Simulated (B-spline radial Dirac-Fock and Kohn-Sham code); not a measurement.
The computed values come from a radial finite-basis atomic code: Dirac-Fock (average of configuration) total-energy differences with a finite nucleus, the Breit interaction including its frequency dependence, and self-energy and vacuum-polarisation corrections. Free atoms and ions in their tabulated ground configurations, energies from the vacuum level.

Problem. Order these levels by binding energy, lowest first.
A. Tl⁺ 5p1/2
B. Cl²⁺ 2p3/2
C. Ho 4d5/2
D. Tl 5p1/2
E. Es⁶⁺ 6p3/2
F. Es⁴⁺ 5d5/2

Solution. E (99.30 eV), D (103.3 eV), A (111.4 eV), C (169.9 eV), F (188.7 eV), B (238.9 eV).
